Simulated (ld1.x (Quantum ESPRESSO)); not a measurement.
**Fm (Z = 100): TM pseudisation with PBE, scalar-relativistic reference atom.**

```json
{
 "Element": "Fm",
 "Generator": "ld1.x (Quantum ESPRESSO) 7.5",
 "Type": "norm-conserving Troullier–Martins (Kleinman–Bylander form)",
 "Functional": "PBE",
 "Relativity": "scalar-relativistic",
 "Frozen core": "[Rn]",
 "Valence charge": "14",
 "Reference configuration": "5f12 6d0 7s1 7p0 (charge +1)",
 "Partial waves": "7s (bound): rc 2.70 bohr; 6d (bound, empty): rc 3.48 bohr; 5f (bound): rc 0.94 bohr; 7p (bound, empty): rc 4.36 bohr",
 "Local potential": "the p channel",
 "Core correction": "Bessel-smoothed model core, default radius (core density twice the valence density)"
}
```

Problem. Estimate the cutoffs (Ry, on a coarse ladder) from which the occupation-weighted sum of valence levels, in a spherical-Bessel basis at the reference potential, stays within 10 and 1 mRy of its value at 400 Ry.

Solution. 230 Ry and over 300 Ry.

Problem. Does the potential have ghost states?

Solution. No extra level below or beside the all-electron valence levels (s, d, f, p tested).

Problem. Which valence shell sets the plane-wave cutoff?

Solution. 5f: its level needs 230 Ry to come within 1 mRy, against 12 Ry for 7s.

Its largest configuration-test error is -6469 meV (5f10 6d0 7s0 7p0), which is poor. 2 of 7 tests not solved or not reliable.

Time and hardware: the calculation behind this took 6.2 s of wall time on one thread (processor not recorded).
